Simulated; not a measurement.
**Which method gave which barrier?**

Saddle point of CH₅BF₂O, closed shell (BHOF₂ ([OH][B]([F])[F]) + CH₄ → CH₃BF₂ ([CH3][B]([F])[F]) + H₂O; bonds formed: B1–C6, O2–H5; bonds broken: B1–O2, H5–C6), PBE0-D4/def2-TZVP structure:

```
10
angstrom
B -0.3606 -0.0784 -0.7180
O 0.7683 0.9398 -0.9992
F -0.2513 -1.1781 -1.4818
F -1.5661 0.5480 -0.7141
H 0.6820 0.4830 0.1427
C 0.1042 -0.5018 0.9537
H 0.3957 1.8245 -1.0910
H 0.1618 0.2148 1.7807
H 0.9110 -1.2299 1.0284
H -0.8450 -1.0217 1.0986
```

Computed with an electronic-structure code (basis: def2-TZVPP, with def2-QZVPP for the basis limit); correlated methods freeze the cores. Extrapolation: Hartree–Fock as exp(−7.88 √X), correlation as X^−2.97. Four methods, as single points on the PBE0-D4 structures, gave these electronic barriers from the start structure: 1.699, 2.326, 2.795, 3.432 eV.

Question: The methods were, in alphabetical order, BHLYP-D4, HF, PBE0-D4, SPW92. Which gave which? (Judge from chemistry; the calculation decides.)

Answer: Computed: SPW92 1.699; PBE0-D4 2.326; BHLYP-D4 2.795; HF 3.432 eV. For comparison, CCSD(T) at an estimated basis limit (MP2 extrapolated from triple and quadruple zeta, plus CCSD(T) − MP2 in triple zeta) gives 2.561 eV.

T1 diagnostic: at most 0.012.

Labels in which every atom is bracketed show which atoms are joined, not bond orders.

For scale, one of the runs: CCSD(T)/def2-TZVPP, 225 basis functions, launched by `dft run in.yaml --threads 4 --pin off --events-out ev --progress --plain --max-ram 9574MiB`. Hardware: 4 CPU threads of an Arm Neoverse V1, shared host. Wall time 2.1 min; peak host memory 4.1 GiB.
